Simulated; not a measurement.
Constitutional and geometric isomers with formula C2H4S2. Gas-phase values, no solvent. One relaxed conformer stands for each flexible species; it need not be the lowest. Strings in code marks are SMILES.

Quantity: vertical ionisation energy (energy after one electron is removed minus that of the parent at the parent's geometry), in eV. The restricted reference of `S=CCS`, `CSC=S` and `S/C=C/S` is unstable towards unrestricted orbitals.

A: `S/C=C/S` (H–S–C–C torsion 180°, C–C–S–H torsion 0°)
B: `CSC=S` (C–S–C–S torsion 180°)
C: `S=CCS` (S–C–C–S torsion 113°, C–C–S–H torsion 76°)

Problem. Rank these by vertical ionisation energy (energy after one electron is removed minus that of the parent at the parent's geometry) (lowest first), as frozen-core CCSD(T)/cc-pVTZ // PBE-D3(BJ)/def2-TZVP gives it.

Solution. A (8.07 eV), B (8.58 eV), C (8.89 eV)
